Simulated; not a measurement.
Results of a calculation; reference values are marked as such.
All-electron atom: the americium ion Am4+ in [Rn] 5f5.

Code: a radial shooting solver on a logarithmic mesh with Libxc functionals. Model: scalar-relativistic Kohn-Sham, PBE, spin-polarised, spherical densities, finite nucleus; open shells are filled with parallel spins first (spin-orbit coupling, left out, can overturn this in heavy ions); Fermi nuclear charge, rms radius 5.9048 fm.

Energy parts (hartree):
| part | energy |
|---|---|
| total | -30363.3690 |
| kinetic | 36153.9679 |
| electron-nucleus | -77123.9684 |
| Hartree | 11105.4237 |
| exchange-correlation | -498.7922 |

Orbitals (lengths in bohr, moments of r in powers of bohr; r(max) is where P^2 peaks; r(90%) holds 90 % of the orbital's charge):
orbital	occ.	eigenvalue (hartree)	r(90%)	<r^4>	r(max)	<1/r>
1s up	1	-4609.992	0.0242	1.650e-07	0.007663	130.0
1s down	1	-4609.992	0.0242	1.650e-07	0.007663	130.0
2s up	1	-874.0896	0.0854	0.00002223	0.04596	30.66
2s down	1	-874.0890	0.0854	0.00002223	0.04596	30.67
2p up	3	-718.6128	0.0840	0.00002089	0.03962	25.17
2p down	3	-718.6123	0.0840	0.00002089	0.03962	25.17
3s up	1	-224.2227	0.207	0.0007821	0.1303	11.27
3s down	1	-224.2004	0.207	0.0007820	0.1303	11.28
3p up	3	-181.3736	0.218	0.0009551	0.1339	9.738
3p down	3	-181.3502	0.218	0.0009550	0.1338	9.738
3d up	5	-145.8873	0.206	0.0007406	0.1096	8.999
3d down	5	-145.8691	0.206	0.0007404	0.1096	9.000
4s up	1	-59.40538	0.435	0.01553	0.2896	4.932
4s down	1	-59.39113	0.435	0.01553	0.2897	4.931
4p up	3	-45.41622	0.474	0.02189	0.3110	4.305
4p down	3	-45.40447	0.474	0.02188	0.3111	4.305
4d up	5	-31.93055	0.503	0.02724	0.3138	3.888
4d down	5	-31.91751	0.503	0.02721	0.3138	3.888
4f up	7	-17.87535	0.515	0.02976	0.2708	3.549
4f down	7	-17.85414	0.515	0.02967	0.2709	3.549
5s up	1	-14.64172	0.883	0.2686	0.5971	2.247
5s down	1	-14.57002	0.881	0.2662	0.5963	2.254
5p up	3	-10.24922	1.00	0.4446	0.6647	1.931
5p down	3	-10.15512	1.00	0.4402	0.6634	1.938
5d up	5	-5.77220	1.19	0.8726	0.7464	1.616
5d down	5	-5.65784	1.19	0.8673	0.7441	1.622
5f up	5	-1.68947	1.84	4.968	0.9358	1.110
5f down	0	-1.57338	1.88	5.535	0.9339	1.098
6s up	1	-3.43087	1.90	5.729	1.249	0.9840
6s down	1	-3.32293	1.92	5.945	1.253	0.9741
6p up	3	-2.31493	2.31	12.39	1.478	0.7979
6p down	3	-2.23467	2.34	13.13	1.491	0.7846
6d up	0	-1.26520	3.21	45.14	1.947	0.5723
6d down	0	-1.22249	3.28	49.09	1.980	0.5577
7s up	0	-1.18355	4.03	116.5	2.732	0.4422
7s down	0	-1.15803	4.08	122.5	2.769	0.4365
7p up	0	-0.89464	4.85	243.9	3.310	0.3669

The highest occupied level is 5f up at -45.973 eV. Spin moment in Bohr magnetons: 5. The density falls to 0.001 e/bohr^3 at r = 3.32 bohr. The electron density at the nucleus is 8.752e+06 e/bohr^3 (large components only).

Run time: the calculation behind this took 0.27 s (wall time) on one thread (processor not recorded).
